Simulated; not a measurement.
**One reagent, a row of partners**

Four-centre ligand exchange: H₂ meets different compounds of B. Each row is one chosen step, not always the lowest open to these reactants.

Gas-phase electronic energies, without zero-point energy, by CCSD(T) at an estimated basis limit (MP2 extrapolated from triple and quadruple zeta, plus CCSD(T) − MP2 in triple zeta); the program, def2-TZVPP and QZVPP, frozen cores, on PBE0-D4/def2-TZVP structures. Extrapolation: Hartree–Fock as exp(−7.88 √X), correlation as X^−2.97. All energies, in eV, count from the separated reactants, without counterpoise correction; the start and end structures are the complexes reached by relaxing down from the saddle, and deeper ones may exist. Brackets give SMILES, or, where every atom is bracketed, only which atoms are joined. Steps whose reference was doubtful or whose search ended elsewhere are left out.

| reactants | products | broken | formed | start structure | saddle | end structure | saddle by PBE0-D4/TZ |
| --- | --- | --- | --- | --- | --- | --- | --- |
| BSiH₃F₂ ([F][B]([F])[SiH3]) + H₂ | BHF₂ ([F][BH][F]) + SiH₄ | B–Si, H–H | B–H, H–Si | -0.034 | 1.735 | -0.520 | 1.410 |
| C₂H₇B ([BH2][CH2][CH3]) + H₂ | C₂H₆ (CC) + BH₃ | B–C, H–H | B–H, C–H | -0.001 | 0.611 | -0.225 | 0.322 |
| CH₆BN ([BH2][NH][CH3]) + H₂ | CH₅N ([CH3][NH2]) + BH₃, still joined by a dative B–N bond | B–N, H–H | B–H, H–N | -0.026 | 1.742 | -0.106 | 1.477 |
| BH₃S ([BH2][SH]) + H₂ | BH₃ + H₂S, still joined by a dative B–S bond | B–S, H–H | B–H, H–S | -0.016 | ? | 0.257 | 0.769 |
| C₂H₇BO₂S ([CH3][O][B]([SH])[O][CH3]) + H₂ | C₂H₇BO₂ ([CH3][O][BH][O][CH3]) + H₂S | B–S, H–H | B–H, H–S | -0.035 | 2.102 | 0.263 | 1.814 |
| BH₂O₂F ([OH][B]([OH])[F]) + H₂ | BH₃O₂ ([OH][BH][OH]) + HF | B–F, H–H | B–H, F–H | -0.029 | 2.556 | 1.155 | 2.313 |

(1) Fit a straight line of the saddle against the PBE0-D4 saddle to the 5 complete rows, and use it to predict the missing value.

(2) How do the PBE0-D4 saddles lie against the coupled-cluster estimate?

The T1 diagnostic stays at or below 0.015.

For scale, one of the runs: CCSD(T)/def2-TZVPP, 323 basis functions, launched by `dft run in.yaml --threads 2 --pin off --events-out ev --progress --plain --max-ram 20480MiB --backend cuda --devices 0, --max-vram 18GiB`. The run took 16 s on 2 CPU threads of an AMD EPYC 7R13 and a share of one NVIDIA H100 (shared host), with 0.86 GiB of host memory at its peak.

## Answers

(1) Means: x̄ = 1.467, ȳ = 1.749. Σ(x − x̄)(y − ȳ) = 2.109 and Σ(x − x̄)² = 2.15, so the slope is 0.981 (correlation 1.00). For x = 0.769: y = 1.749 + 0.981 × (0.769 − (1.467)) = 1.064 eV. The calculation gives 1.068 eV, so the line misses by 0.004 eV.

Above its own start structure that saddle lies 1.084 eV.

(2) All lower, by 0.243 to 0.325 eV.
